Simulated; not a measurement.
Reaction (cleavage of the B–B bond): `CBBOC` + `BNC` → `BN(C)BC` + `BOC`

Gas-phase electronic energies from the program, PBE0-D4/def2-TZVP geometries. CCSD(T)/CBS is the MP2 limit (def2-TZVPP, def2-QZVPP) plus CCSD(T) − MP2 in def2-TZVPP, frozen cores. One conformer a species, not always the lowest.

`CBBOC`:

```xyz
13

C     0.108    0.262    2.010
B     0.153   -0.771    0.840
B    -0.930   -0.825   -0.448
O    -0.833   -0.219   -1.649
C     0.267    0.596   -1.988
H    -0.766    0.913    2.050
H     0.989    0.907    1.857
H     0.270   -0.196    2.990
H     1.011   -1.617    0.915
H    -1.933   -1.489   -0.315
H     1.015    0.622   -1.187
H    -0.083    1.612   -2.181
H     0.733    0.207   -2.896
```

`BNC`:

Z-matrix (Å, degrees):
```
C
N 1 1.444
H 1 1.090 2 109.0
H 1 1.094 2 111.6 3 119.5
H 1 1.094 2 111.6 3 -119.5
B 2 1.383 1 126.9 3 0.1
H 2 1.008 1 113.9 3 -179.9
H 6 1.197 2 118.8 1 180.0
H 6 1.199 2 118.9 1 -0.0
```

`BN(C)BC`:

Z-matrix (Å, degrees):
```
C
N 1 1.461
H 1 1.092 2 111.1
H 1 1.092 2 111.1 3 120.1
H 1 1.089 2 109.8 3 -119.9
B 2 1.433 1 120.0 3 -61.0
B 2 1.414 1 119.8 3 119.0
C 6 1.562 2 124.1 1 -0.3
H 6 1.197 2 116.2 1 -179.7
H 7 1.199 2 119.3 1 0.1
H 7 1.193 2 119.2 1 -179.9
H 8 1.091 6 116.5 2 5.4
H 8 1.097 6 108.6 2 -116.7
H 8 1.095 6 109.8 2 129.3
```

`BOC`:

Z-matrix (Å, degrees):
```
C
O 1 1.413
H 1 1.092 2 108.8
H 1 1.092 2 108.9 3 118.3
H 1 1.094 2 111.3 3 -120.8
B 2 1.339 1 122.3 3 121.0
H 6 1.196 2 116.9 1 180.0
H 6 1.204 2 120.2 1 0.0
```

```
  species  CCSD/def2-TZVPP energy (Eh)
  `CBBOC`                   -205.54939
    `BNC`                   -121.10077
`BN(C)BC`                   -185.74419
    `BOC`                   -140.95441
```

(1) Work out ΔE.

Largest T1 diagnostic among the species: 0.014.

## Answers

(1) ΔE = (-185.74419) + (-140.95441) − (-205.54939) − (-121.10077) = -0.04844 Eh = -30.4 kcal/mol. CCSD(T)/CBS gives -30.5 kcal/mol.

From PBE to PBE0 (25 % exact exchange), in def2-TZVPP and without D4, ΔE moves by −1.4 kcal/mol. The D4 term adds −1.0 kcal/mol with B3LYP and −0.5 kcal/mol with PBE0; it sums over pairs of atoms, weighted by their polarisabilities, and B3LYP, whose exchange is more repulsive, gets the larger term.

B3LYP here is the variant with VWN-RPA as its local correlation; programs differ in this.

Wall times of runs on species here (8 to 14 atoms): PBE0-D4/def2-TZVPP single point (4 runs), 0.85 to 3.1 s each; PBE0-D4/def2-TZVP relaxation (4 runs), 4.7 to 44 s each; MP2/def2-QZVPP single point (4 runs), 4.6 to 29 s each; PBE0-D4/def2-TZVP vibrational analysis (3 runs), 28 s to 2.5 min each; CCSD(T)/def2-TZVPP single point (4 runs), 10 s to 3.3 min each. They ran on 4 threads of Arm Neoverse V1 or Arm Neoverse V2 (where recorded). Some hosts were shared with other jobs. The program was a development build.
